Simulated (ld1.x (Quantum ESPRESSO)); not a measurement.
Building the PAW potential for Fm (LDA (PZ), scalar-relativistic).

- Element: fermium
- Generator: ld1.x (Quantum ESPRESSO) 7.5
- Type: PAW
- Functional: LDA (PZ)
- Relativity: scalar-relativistic
- Frozen core: [Xe] 4f14 5d10
- Valence charge: 22
- Reference configuration: 5f12 6s2 6p6 6d0 7s2 7p0
- Partial waves: 6s (bound): rcut 1.95, rcutus 2.40 bohr; 7s (bound): rcut 1.95, rcutus 2.40 bohr; 6p (bound): rcut 2.60, rcutus 3.15 bohr; 7p (bound, empty): rcut 2.60, rcutus 3.15 bohr; 6d (bound, empty): rcut 2.55, rcutus 3.25 bohr; 6d channel at 3.75 Ry: rcut 2.55, rcutus 3.25 bohr; 5f (bound): rcut 0.90, rcutus 1.05 bohr; 5f channel at -0.05 Ry: rcut 0.90, rcutus 1.05 bohr
- Local potential: all-electron potential smoothed inside 2.20 bohr (lloc = -2)
- Core correction: Bessel-smoothed model core, default radius (core density twice the valence density)
- Augmentation charge: PSQ, inside the norm-conserving radii

All-electron outer shells of the reference configuration (LDA (PZ), scalar-relativistic, ld1.x):

```json
{"shell": "5p", "level (eV)": "-282.08", "outermost node (bohr)": "0.36", "outermost maximum (bohr)": "0.61"}
{"shell": "5d", "level (eV)": "-136.50", "outermost node (bohr)": "0.37", "outermost maximum (bohr)": "0.68"}
{"shell": "6s", "level (eV)": "-60.35", "outermost node (bohr)": "0.66", "outermost maximum (bohr)": "1.14"}
{"shell": "6p", "level (eV)": "-25.13", "outermost node (bohr)": "0.76", "outermost maximum (bohr)": "1.39"}
{"shell": "5f", "level (eV)": "-5.13", "outermost node (bohr)": "0.37", "outermost maximum (bohr)": "0.82"}
{"shell": "7s", "level (eV)": "-4.26", "outermost node (bohr)": "1.50", "outermost maximum (bohr)": "3.14"}
{"shell": "7p", "level (eV)": "-0.89", "outermost node (bohr)": "1.99", "outermost maximum (bohr)": "4.99"}
{"shell": "6d", "level (eV)": "-0.67", "outermost node (bohr)": "0.91", "outermost maximum (bohr)": "2.42"}
```

(1) Estimate the cutoffs (Ry, on a coarse ladder) from which the occupation-weighted sum of valence levels, in a spherical-Bessel basis at the reference potential, stays within 10 and 1 mRy of its value at 400 Ry.

(2) What does a ghost test show?

(3) Is the overlap operator S = 1 + Σ q|β⟩⟨β| positive definite (Bessel basis up to 400 Ry)?

(4) Which valence shell sets the plane-wave cutoff?

Results:

(1) 200 Ry and 300 Ry.

(2) No extra level below or beside the all-electron valence levels (s, p, d, f tested).

(3) Yes: its lowest eigenvalue is 0.03 (p channel).

(4) 5f: its level needs 180 Ry to come within 1 mRy, against 18 Ry for 7s.

Its largest configuration-test error is -12 meV (5f12 6s2 6p6 6d0 7s0 7p0). Test run stopped at test 4 of 9 (negative rho), 1 before it not solved. Not counted: 5f11 6s2 6p6 6d0 7s0 7p0 (solver errors, printed error -3920 eV).

Run time: the calculation behind this took 2.7 s of wall time on one thread (processor not recorded).
